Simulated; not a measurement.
FGe2H6N (`[F][GeH2][NH][GeH3]`). Total charge 0; spin multiplicity 1.

```tsv
atom	x (Å)	y (Å)	z (Å)
F1	0.6413	-1.0654	2.2507
Ge2	1.3458	-0.4102	0.7888
N3	0.1444	-0.4560	-0.5606
Ge4	-1.3154	0.6566	-0.7307
H5	1.6762	1.0456	1.1276
H6	2.5330	-1.3267	0.4746
H7	0.0541	-1.3523	-1.0168
H8	-0.9558	1.9367	0.0362
H9	-2.5898	0.0206	-0.1454
H10	-1.5338	0.9511	-2.2245
```

Problem. List the harmonic frequencies (cm⁻¹, unscaled) at PBE0-D4/def2-TZVP. (Best estimate.)

Solution. Computed: 49, 74, 137, 240, 368, 472, 543, 627, 673, 677, 733, 782, 829, 859, 867, 884, 909, 1193, 2142, 2153, 2173, 2184, 2198, 3613.

Problem. Is this a minimum?

Solution. Yes, all 24 modes are real.

Problem. Give the ideal-gas thermochemistry at 298.15 K and 1 bar (rigid rotor, harmonic oscillator; point group C1, symmetry number 1).

Solution. Zero-point energy 151.8 kJ/mol; H(298) − E = 173.5 kJ/mol; entropy 368.5 J/(mol·K), of which translation 173.9, rotation 117.8, vibration 76.7; G(298) − E = 63.6 kJ/mol. Modes under 100 cm⁻¹ are hindered rotations or soft bends, so the harmonic entropy is rough.

Problem. And at 400, 500, 600, 800 and 1000 K?

Solution. 
```tsv
T (K)	H − E (kJ/mol)	S (J/mol/K)	G − E (kJ/mol)
400	186.0	404.5	24.2
500	200.2	436.1	-17.9
600	215.8	464.5	-62.9
800	250.1	513.7	-160.9
1000	287.4	555.3	-267.9
```

Wall-clock times of runs on this molecule (10 atoms): PBE0-D4/def2-TZVP relaxation, 21 s; PBE0-D4/def2-TZVP vibrational analysis, 46 s. They ran on one NVIDIA H100 GPU, with 2 threads of AMD EPYC 7R13. The hosts and some GPUs were shared with other jobs. The program was a development build.
